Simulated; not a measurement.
The cluster BeC₄. Total charge 0; quintet. Geometry PBE0-D4/def2-TZVP.

```xyz
5

Be    1.101    0.275   -0.215
C     0.319   -0.956   -1.031
C    -0.677    0.278    0.551
C     0.237    1.124    0.950
C    -0.981   -0.721   -0.254
```

At HF/STO-3G the charge 0 quintet is spin-contaminated (final ⟨S²⟩ up to 6.67, 6.00 for a pure state). The order of the spin states hangs on the level: the singlet lies 3.42 eV below the quintet at PBE0-D4/def2-TZVP, but 1.05 eV above it at HF/STO-3G. The quintet is doubtful at HF/STO-3G (⟨S²⟩ 6.67, where a pure state has 6.00). The singlet is doubtful at HF/STO-3G (restricted singlet, unstable in another Hartree–Fock run and untested here). The structure comes from a short search, and lower isomers may exist.

(1) Estimate the α-spin orbital energies around the gap (eV) with HF/STO-3G, PBE-D4/def2-TZVP, r2SCAN-D4/def2-TZVP, PBE0-D4/def2-TZVP, CAM-B3LYP-D4/def2-TZVP.

## Answers

(1) 
```json
{"orbital": "HOMO−9", "HF/STO-3G": "-25.60", "PBE-D4/def2-TZVP": "-18.53", "r2SCAN-D4/def2-TZVP": "-19.53", "PBE0-D4/def2-TZVP": "-20.99", "CAM-B3LYP-D4/def2-TZVP": "-22.53"}
{"orbital": "HOMO−8", "HF/STO-3G": "-21.10", "PBE-D4/def2-TZVP": "-15.11", "r2SCAN-D4/def2-TZVP": "-15.92", "PBE0-D4/def2-TZVP": "-17.30", "CAM-B3LYP-D4/def2-TZVP": "-18.82"}
{"orbital": "HOMO−7", "HF/STO-3G": "-15.38", "PBE-D4/def2-TZVP": "-10.66", "r2SCAN-D4/def2-TZVP": "-11.13", "PBE0-D4/def2-TZVP": "-12.40", "CAM-B3LYP-D4/def2-TZVP": "-13.87"}
{"orbital": "HOMO−6", "HF/STO-3G": "-13.84", "PBE-D4/def2-TZVP": "-10.13", "r2SCAN-D4/def2-TZVP": "-10.52", "PBE0-D4/def2-TZVP": "-11.69", "CAM-B3LYP-D4/def2-TZVP": "-13.16"}
{"orbital": "HOMO−5", "HF/STO-3G": "-12.90", "PBE-D4/def2-TZVP": "-10.01", "r2SCAN-D4/def2-TZVP": "-10.39", "PBE0-D4/def2-TZVP": "-11.49", "CAM-B3LYP-D4/def2-TZVP": "-12.90"}
{"orbital": "HOMO−4", "HF/STO-3G": "-12.34", "PBE-D4/def2-TZVP": "-8.97", "r2SCAN-D4/def2-TZVP": "-9.34", "PBE0-D4/def2-TZVP": "-10.46", "CAM-B3LYP-D4/def2-TZVP": "-11.90"}
{"orbital": "HOMO−3", "HF/STO-3G": "-10.45", "PBE-D4/def2-TZVP": "-7.20", "r2SCAN-D4/def2-TZVP": "-7.62", "PBE0-D4/def2-TZVP": "-8.58", "CAM-B3LYP-D4/def2-TZVP": "-9.87"}
{"orbital": "HOMO−2", "HF/STO-3G": "-9.57", "PBE-D4/def2-TZVP": "-6.82", "r2SCAN-D4/def2-TZVP": "-7.20", "PBE0-D4/def2-TZVP": "-8.10", "CAM-B3LYP-D4/def2-TZVP": "-9.35"}
{"orbital": "HOMO−1", "HF/STO-3G": "-9.12", "PBE-D4/def2-TZVP": "-5.93", "r2SCAN-D4/def2-TZVP": "-6.38", "PBE0-D4/def2-TZVP": "-7.41", "CAM-B3LYP-D4/def2-TZVP": "-8.77"}
{"orbital": "HOMO", "HF/STO-3G": "-6.94", "PBE-D4/def2-TZVP": "-4.69", "r2SCAN-D4/def2-TZVP": "-4.94", "PBE0-D4/def2-TZVP": "-5.76", "CAM-B3LYP-D4/def2-TZVP": "-6.95"}
{"orbital": "LUMO", "HF/STO-3G": "4.91", "PBE-D4/def2-TZVP": "-3.25", "r2SCAN-D4/def2-TZVP": "-2.88", "PBE0-D4/def2-TZVP": "-2.33", "CAM-B3LYP-D4/def2-TZVP": "-1.34"}
{"orbital": "LUMO+1", "HF/STO-3G": "7.79", "PBE-D4/def2-TZVP": "-1.81", "r2SCAN-D4/def2-TZVP": "-1.33", "PBE0-D4/def2-TZVP": "-0.78", "CAM-B3LYP-D4/def2-TZVP": "0.24"}
{"orbital": "LUMO+2", "HF/STO-3G": "8.97", "PBE-D4/def2-TZVP": "-0.34", "r2SCAN-D4/def2-TZVP": "0.01", "PBE0-D4/def2-TZVP": "0.49", "CAM-B3LYP-D4/def2-TZVP": "1.51"}
{"orbital": "LUMO+3", "HF/STO-3G": "11.12", "PBE-D4/def2-TZVP": "0.36", "r2SCAN-D4/def2-TZVP": "0.68", "PBE0-D4/def2-TZVP": "0.97", "CAM-B3LYP-D4/def2-TZVP": "1.62"}
{"orbital": "LUMO+4", "HF/STO-3G": "16.13", "PBE-D4/def2-TZVP": "0.40", "r2SCAN-D4/def2-TZVP": "1.15", "PBE0-D4/def2-TZVP": "1.45", "CAM-B3LYP-D4/def2-TZVP": "2.65"}
{"orbital": "LUMO+5", "HF/STO-3G": "18.00", "PBE-D4/def2-TZVP": "1.90", "r2SCAN-D4/def2-TZVP": "2.63", "PBE0-D4/def2-TZVP": "2.50", "CAM-B3LYP-D4/def2-TZVP": "3.14"}
{"orbital": "β HOMO", "HF/STO-3G": "-8.32", "PBE-D4/def2-TZVP": "-7.92", "r2SCAN-D4/def2-TZVP": "-7.98", "PBE0-D4/def2-TZVP": "-8.90", "CAM-B3LYP-D4/def2-TZVP": "-10.22"}
{"orbital": "β LUMO", "HF/STO-3G": "4.87", "PBE-D4/def2-TZVP": "-5.10", "r2SCAN-D4/def2-TZVP": "-4.54", "PBE0-D4/def2-TZVP": "-3.92", "CAM-B3LYP-D4/def2-TZVP": "-3.01"}
```

Run times: 5 timed runs behind this (inputs of 5 atoms) took 0.1 to 3.2 s of wall time each (median 1.7 s), on 4 threads of Arm Neoverse V1. Of these: PBE-D4/def2-TZVP single point, 1.6 s; PBE0-D4/def2-TZVP single point, 1.7 s; CAM-B3LYP-D4/def2-TZVP single point, 2 s; r2SCAN-D4/def2-TZVP single point, 3.2 s. Launch command: `dft run in.yaml --threads 4 --pin off --events-out ev --progress --plain --max-ram 3916MiB`. Each time covers all that its run computed. The hosts were shared, so the times are rough. The program was a development build.
